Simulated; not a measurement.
A set of 12 reactions (group exchange), with CCSD(T)/CBS values in kJ/mol:

```tsv
reaction	ΔE
`Cl[CH2][GaH][SeH]` + `FB[SiH2]S` → `FB(CCl)[SiH2]S` + `[GaH2][SeH]`	-25.7
`BC1[SiH2]S1` + `[SiH3][O][AlH][SiH3]` → `[BH2][Al]([SiH3])[O][SiH3]` + `C1[SiH2]S1`	71.4
`C=CBr` + `CC(F)S` → `C=CC(C)(F)S` + HBr	-34.8
`O[Si@H](Cl)C[Si@@H](O)F` + `CC(O)F` → `O[SiH](O)C[SiH](O)F` + `CC(F)Cl`	-3.8
`CCCCCC(C#N)C#N` + `CCCC` → `CCCCCCCCC` + `N#CCC#N`	24.4
`O=C[CH2][ZnH]` + `C[SiH2]O` → `O[SiH2][CH2][ZnH]` + `CC=O`	-7.5
`F[Si]1([SeH])CO1` + `N[SiH2][AlH2]` → `N[SiH2][AlH][SeH]` + `F[SiH]1CO1`	-68.4
`[CH3][GaH][O]CO` + `CCN` → `[CH3][GaH][CH3]` + `NCOCO`	119.3
`CBI` + `CC[CH2][SbH2]` → `CB[CH2][SbH2]` + `CCI`	33.5
`C=N[SiH2]O[SiH3]` + `N=CC=O` → `O=C[SiH2]O[SiH3]` + `C=NC=N`	70.9
`O[BH][GeH2][CH2]O` + `CC[SiH3]` → `OCCC[SiH3]` + `O[BH][GeH3]`	-0.3
`N[Si@H](F)[Si@@H](N)F` + `C[SiH3]` → `N[SiH](F)C[SiH3]` + `N[SiH2]F`	-34.4
```

Computed with an electronic-structure code on PBE0-D4/def2-TZVP structures; ΔE is electronic, products minus reactants. CCSD(T)/CBS adds triple-zeta CCSD(T) − MP2 to the extrapolated MP2 energy (def2 sets, frozen cores). This one scheme is used for every species. DFT in def2-TZVPP. Elements past krypton have def2 core potentials. For Br, Ga, Ge, I, Sb, Se outer-core shells are correlated without core-valence functions, which leaves a few kJ/mol of doubt a bond. Scalar relativity is left out up to krypton. Each species was taken in one conformer, which may not be the lowest. Close contacts that the SMILES don't draw, and that count in the energies: O···Ga 2.20 Å in `[CH3][GaH][O]CO`.

Q: Give the mean, mean absolute and largest difference (level minus CCSD(T)/CBS, kJ/mol) for: r2SCAN-D4, PBE0-D4, ωB97X-V, ωB97M-V, B2PLYP, r2SCAN, PBE0, HF/def2-TZVPP, MP2/def2-TZVPP, SCS-MP2/def2-TZVPP, CCSD/def2-TZVPP, HF/def2-QZVPP, MP2/CBS(def2), CCSD/CBS(def2). (An estimate is asked.)

A: The calculation gave: 
| level | mean | mean absolute | largest |
| --- | --- | --- | --- |
| r2SCAN-D4 | 0.5 | 3.0 | -9.1 |
| PBE0-D4 | 0.1 | 4.5 | 11.2 |
| ωB97X-V | 0.2 | 3.5 | -7.1 |
| ωB97M-V | -0.8 | 2.8 | -9.2 |
| B2PLYP | 1.9 | 2.4 | 8.2 |
| r2SCAN | 1.0 | 3.3 | -8.1 |
| PBE0 | 1.2 | 5.3 | 11.7 |
| HF/def2-TZVPP | 2.1 | 6.8 | 14.7 |
| MP2/def2-TZVPP | 1.6 | 3.2 | 9.5 |
| SCS-MP2/def2-TZVPP | 1.8 | 2.7 | 6.8 |
| CCSD/def2-TZVPP | 0.3 | 1.9 | 5.6 |
| HF/def2-QZVPP | 2.1 | 6.9 | 14.1 |
| MP2/CBS(def2) | 1.4 | 2.9 | 10.6 |
| CCSD/CBS(def2) | 0.1 | 1.2 | -3.7 |

The largest T1 diagnostic in the set is 0.016, for `O=C[CH2][ZnH]` (customary mark 0.02).

CCSD(T)/CBS is a level of theory with its own doubt, and the functionals carry their triple-zeta basis error, so these figures describe this set and don't rank the functionals.

Wall times of runs on species here (2 to 29 atoms): PBE0-D4/def2-TZVPP single point (48 runs), 0.5 to 13 s each on 2 to 4 threads, plus one NVIDIA H100 GPU for 6 of the runs; wB97X-V/def2-TZVPP single point (48 runs), 1.1 to 18 s each on 2 to 4 threads, plus one NVIDIA H100 GPU for 6 of the runs; MP2/def2-QZVPP single point (42 runs), 3.1 to 53 s each on 2 to 4 threads, plus one NVIDIA H100 GPU for 7 of the runs; PBE0-D4/def2-TZVP vibrational analysis (27 runs), 3.5 s to 4.3 min each on 2 to 4 threads. They ran on various AMD EPYC, Arm Neoverse and Intel Xeon processors (where recorded). Some hosts and some GPUs were shared, and the program was a development build.
